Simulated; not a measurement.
The same path of GeH4O + H2 (8 atoms, charge 0, multiplicity 1) was run twice with different band settings. Lost on the way: Ge1–O2, H7–H8. Made: Ge1–H7, O2–H8.

These are results of RKS B3LYP-D4/def2-mTZVP, not measurements.

Relaxed end points:

```xyz
8
Properties=species:S:1:pos:R:3
Ge -0.383 0.400 -0.183
O -0.230 -0.237 1.495
H -1.052 -0.191 2.001
H 1.017 0.202 -0.778
H -0.773 1.894 -0.145
H -1.453 -0.401 -0.958
H 2.108 -2.534 1.866
H 1.572 -2.018 1.839
```

```xyz
8
Properties=species:S:1:pos:R:3
Ge 0.449 0.034 -0.581
O -0.380 -0.687 2.517
H -1.273 -1.030 2.661
H 0.854 0.362 -2.033
H 0.369 1.340 0.220
H -0.919 -0.666 -0.603
H 1.509 -0.901 0.021
H 0.199 -1.338 2.937
```

Common settings: movable images 7; climbing image yes; spring 5.0 eV/Å²; optimiser quadratic models (default); start path through a guess of the saddle point; iteration limit 60; end points relaxed.

| run | force threshold |
| --- | --- |
| 1 | 0.05 eV/Å |
| 2 | 0.5 eV/Å |

**Question.** What does each run give, and how far can it be trusted?

**Answer.** Run 1: converged after 19 iterations, highest image 2.093 eV above the first end. Neighbouring images differ by up to 1.7 eV, so the band resolves the path poorly. A vibrational analysis at the climbing image gives one clearly imaginary mode, 1449i cm⁻¹: a first-order saddle point.
Run 2: converged after 8 iterations, highest image 2.129 eV above the first end. The threshold of 0.5 eV/Å is loose, so the images may lie well off the minimum-energy path. Neighbouring images differ by up to 1.6 eV, so the band resolves the path poorly. The order of the stationary point at the top wasn't checked.
The orbitals stay closed-shell, which can raise the energy where a bond breaks towards radicals; this wasn't checked here.

Wall-clock times: B3LYP-D4/def2-mTZVP relaxation (2 runs, 8 atoms), 45 to 77 s each; B3LYP-D4/def2-mTZVP vibrational analysis, 88 s; B3LYP-D4/def2-mTZVP path search (2 runs, 8 atoms), 2.7 to 6 min each. They ran on one thread of Arm Neoverse V1. Launch command: `dft run input.yaml --threads 1 --pin off --max-ram 2048MiB --backend cpu --events-out ev --progress --plain --runs-dir out`. Each time covers all that its run computed. The hosts were shared with other jobs. The program was a development build.
